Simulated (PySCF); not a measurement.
# Computed properties of Al(H)(Cl)2(SH2) (AlCl2H3S), SMILES S.[Cl][AlH][Cl] (of its parts, which are bonded in the computed structure), neutral, multiplicity 1

Al(H)(Cl)2(SH2) (AlCl2H3S), SMILES S.[Cl][AlH][Cl] (of its parts, which are bonded in the computed structure), neutral, multiplicity 1. Geometry: PBE0-D3(BJ)/def2-SVP. The values are those of a single conformer. All values are computed for the isolated molecule unless a solvent is named; none is compared with measurement here.

**Structure.** The optimised structure has Cs symmetry. All 15 harmonic modes at PBE0-D3(BJ)/def2-SVP (PySCF) are real, so it is a minimum.

**Vibrations.** The strongest infrared lines (harmonic, unscaled, degenerate partners summed) lie at 586 cm⁻¹ (271 km/mol, H 90 %, Al 8 %), 675 cm⁻¹ (247 km/mol, H 80 %, Al 18 %), 1997 cm⁻¹ (163 km/mol, H 96 %). The softest mode is at 62 cm⁻¹ and the zero-point energy is 17.8 kcal/mol.

**Electronic structure.** ωB97X/def2-TZVP (PySCF) places the frontier levels at -10.96 and 1.15 eV, a gap of 12.11 eV, and gives a dipole moment of 4.05 D and a mean polarisability of 67.2 bohr³.

**Excitations.** TDA-ωB97X/def2-SVPD (PySCF) has S1 at 6.84 eV (181 nm, f = 0.001, dark); the most intense of the 10 singlets computed lies at 8.34 eV (f = 0.12). T1 (TDA) is at 6.46 eV, 0.38 eV under S1. No vertical singlet excitation falls in the visible range (under 3.1 eV).

**NMR.** GIAO shifts at B3LYP/pcSseg-1 (PySCF) (non-relativistic, atoms alike by connectivity averaged): ¹H from 3.4 to 4.8 ppm against TMS. Without spin–orbit terms, shifts of atoms bonded to Cl or Br come out too high.
